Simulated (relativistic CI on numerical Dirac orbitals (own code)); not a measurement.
Radial parameters of Cf²³⁺

These numbers are calculated, not measured: Dirac-Coulomb-Breit CI, separate exchange-only KLI orbitals for each configuration, a model potential for QED, unscaled Slater integrals (own radial code, finite nucleus).

Slater integrals F^k, G^k are unscaled and averaged over j, outside the closed core [Kr] 4d10 4f14; ζ comes from projecting the Hamiltonian with its Breit term on Σ l·s of the shell.

- 5s2 5p6 5d7: F^2(5d,5d) = 149680, F^4(5d,5d) = 103410, ζ(5d) = 49358 cm⁻¹; <r>(5d) = 0.6993, <r^2>(5d) = 0.5494 (bohr units).
- 5s2 5p6 5d6 5f: F^2(5d,5d) = 149770, F^4(5d,5d) = 103470, ζ(5d) = 49579, F^2(5d,5f) = 138100, F^4(5d,5f) = 94049, G^1(5d,5f) = 171120, G^3(5d,5f) = 109490, G^5(5d,5f) = 79846, ζ(5f) = 7399.1 cm⁻¹; <r>(5d) = 0.6986, <r^2>(5d) = 0.5485, <r>(5f) = 0.7794, <r^2>(5f) = 0.6883 (bohr units).
- 5s2 5p5 5d8: ζ(5p) = 498680, F^2(5d,5d) = 149780, F^4(5d,5d) = 103480, F^2(5p,5d) = 155170, G^1(5p,5d) = 191880, G^3(5p,5d) = 122540, ζ(5d) = 49609 cm⁻¹; <r>(5p) = 0.6303, <r^2>(5p) = 0.4451, <r>(5d) = 0.6987, <r^2>(5d) = 0.5485 (bohr units).

**Question.** Give the Racah parameters of the d shell in 5s2 5p6 5d7.

**Answer.** B = F²/49 − 5F⁴/441 = 1882 cm⁻¹ and C = 35F⁴/441 = 8207 cm⁻¹.

Averages of the first 10 configurations, taken without configuration mixing, which lowers the lowest level and can move excited configurations by several eV; other configurations of the list can lie among them:

| Configuration | Parity | States | Average energy above the lowest level (eV) |
| --- | --- | --- | --- |
| 5s2 5p6 5d7 | even | 120 | 21.6 |
| 5s2 5p6 5d6 5f | odd | 2940 | 173.3 |
| 5s2 5p5 5d8 | odd | 270 | 187.7 |
| 5s2 5p6 5d6 6s | even | 420 | 166.9 |
| 5s2 5p4 5d9 | even | 150 | 356.0 |
| 5s2 5p6 5d6 5g | even | 3780 | 309.6 |
| 5s 5p6 5d8 | even | 90 | 332.3 |
| 5s2 5p6 5d6 6p | odd | 1260 | 223.9 |
| 5s2 5p6 5d5 6s2 | even | 252 | 315.9 |
| 5s2 5p6 5d5 5f 6s | odd | 7056 | 320.1 |

Run time: the calculation behind this took 2.7 s on one thread (processor not recorded).
